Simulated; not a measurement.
Results of a calculation; reference values are marked as such.
All-electron atom: neutral americium in [Rn] 5f7 7s1 6d1 (not the ground configuration). Code: a radial shooting solver on a logarithmic mesh with Libxc functionals. Model: Dirac Kohn-Sham, PBEsol, spin-unpolarised, spherical densities, point nucleus; open shells fill j = l - 1/2 first.

Unscreened Slater integrals over Kohn-Sham orbitals (eV). Large and small components are both included. Empty in this configuration: 6d5/2.

\begin{tabular}{lr}
integral & value \\ \hline
F0(5f7/2,5f7/2) & 17.693 \\
F2(5f7/2,5f7/2) & 8.4133 \\
F4(5f7/2,5f7/2) & 5.3899 \\
F6(5f7/2,5f7/2) & 3.9228 \\
F0(5f7/2,6d3/2) & 8.8818 \\
F2(5f7/2,6d3/2) & 2.5981 \\
G3(5f7/2,6d3/2) & 1.2417 \\
G5(5f7/2,6d3/2) & 0.89220 \\
F0(5f7/2,5f5/2) & 18.121 \\
F2(5f7/2,5f5/2) & 8.6551 \\
F4(5f7/2,5f5/2) & 5.5546 \\
G2(5f7/2,5f5/2) & 8.6433 \\
G4(5f7/2,5f5/2) & 5.5489 \\
G6(5f7/2,5f5/2) & 4.0420 \\
F0(5f7/2,7s1/2) & 7.4955 \\
G3(5f7/2,7s1/2) & 0.53724 \\
F0(5f7/2,6d5/2) & 8.0543 \\
F2(5f7/2,6d5/2) & 2.1467 \\
F4(5f7/2,6d5/2) & 1.0892 \\
G1(5f7/2,6d5/2) & 1.4723 \\
G3(5f7/2,6d5/2) & 0.97212 \\
G5(5f7/2,6d5/2) & 0.69843 \\
F0(6d3/2,6d3/2) & 6.7409 \\
F2(6d3/2,6d3/2) & 3.2215 \\
F0(6d3/2,5f5/2) & 8.9541 \\
F2(6d3/2,5f5/2) & 2.5207 \\
G1(6d3/2,5f5/2) & 1.6879 \\
G3(6d3/2,5f5/2) & 1.1401 \\
F0(6d3/2,7s1/2) & 6.2102 \\
G2(6d3/2,7s1/2) & 2.6053 \\
F0(6d3/2,6d5/2) & 6.3308 \\
F2(6d3/2,6d5/2) & 2.9833 \\
G2(6d3/2,6d5/2) & 2.9719 \\
G4(6d3/2,6d5/2) & 1.8755 \\
F0(5f5/2,5f5/2) & 18.571 \\
F2(5f5/2,5f5/2) & 8.9195 \\
F4(5f5/2,5f5/2) & 5.7364 \\
F0(5f5/2,7s1/2) & 7.5371 \\
G3(5f5/2,7s1/2) & 0.47335 \\
F0(5f5/2,6d5/2) & 8.1111 \\
F2(5f5/2,6d5/2) & 2.0712 \\
F4(5f5/2,6d5/2) & 1.0298 \\
G1(5f5/2,6d5/2) & 1.2992 \\
G3(5f5/2,6d5/2) & 0.88175 \\
G5(5f5/2,6d5/2) & 0.63953 \\
F0(7s1/2,7s1/2) & 5.9236 \\
F0(7s1/2,6d5/2) & 5.9044 \\
G2(7s1/2,6d5/2) & 2.6030 \\
F0(6d5/2,6d5/2) & 5.9785 \\
F2(6d5/2,6d5/2) & 2.8080 \\
F4(6d5/2,6d5/2) & 1.7651 \\
\end{tabular}

Run time: the calculation behind this needed 0.22 s (wall time) on one thread (processor not recorded).
